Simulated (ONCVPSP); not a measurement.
## Transferability test, ONCV potential for californium

| Property | Result |
| --- | --- |
| Element | Cf |
| Generator | ONCVPSP 4.0.1 |
| Type | optimised norm-conserving Vanderbilt (ONCV) |
| Functional | PBE |
| Relativity | fully relativistic |
| Frozen core | [Xe] 4f14 |
| Valence charge | 30 |
| Reference configuration | 5d10 5f10 6s2 6p6 7s1.75 7p0.25 |
| Partial waves | 6s+7s: rc 2.45 bohr, ncon 4, nbas 9, qcut 5.4 1/bohr, 2 projectors; 6p+7p: rc 2.70 bohr, ncon 3, nbas 6, qcut 5.4 1/bohr, 2 projectors; 5d: rc 0.85 bohr, ncon 4, nbas 7, qcut 9.5 1/bohr, 1 projector; 5f: rc 1.10 bohr, ncon 3, nbas 6, qcut 9.2 1/bohr, 2 projectors, debl 3.9 Ha |
| Local potential | polynomial inside 0.70 bohr (lpopt 4, dvloc0 0 Ha) |
| Core correction | none |

Open shells are filled in proportion to 2j + 1.

Energies are relative to the spin-unpolarised reference configuration 5d10 5f10 6s2 6p6 7s1.75 7p0.25; without spin polarisation the order of configurations can differ from experiment. Not all tests gave a result: 1 of 4 tests not solved or not reliable.

```
    valence configuration  charge  ΔE all-electron (eV)  error AE − PS (meV)
5d10 5f10 6s2 6p6 7s2 7p0       0                -0.770                 -0.2
5d10 5f10 6s2 6p6 7s1 7p0      +1                 5.847                 +0.7
5d10 5f10 6s2 6p6 7s0 7p2       0                 5.885                 -0.2
```

Levels in the configuration 5d10 5f10 6s2 6p6 7s1 7p0:

| level | all-electron (eV) | pseudo (eV) |
| --- | --- | --- |
| 5d j=5/2 | -127.374 | -127.401 |
| 5d j=3/2 | -139.889 | -139.907 |
| 5f j=7/2 | -9.831 | -9.848 |
| 5f j=5/2 | -11.449 | -11.463 |
| 6s j=1/2 | -62.623 | -62.617 |
| 6p j=3/2 | -27.858 | -27.851 |
| 6p j=1/2 | -40.793 | -40.787 |
| 7s j=1/2 | -9.366 | -9.366 |

Note: ghosts flagged at negative energy: s at -505.6 eV, p3/2 at -326.9 eV, p1/2 at -239.4 eV; GHOST(+) flagged for s at 61.9 eV. A true bound ghost makes a file unfit for plane-wave use.

Cost: the ONCVPSP run behind this took 7.2 s of wall time on one thread (processor not recorded).
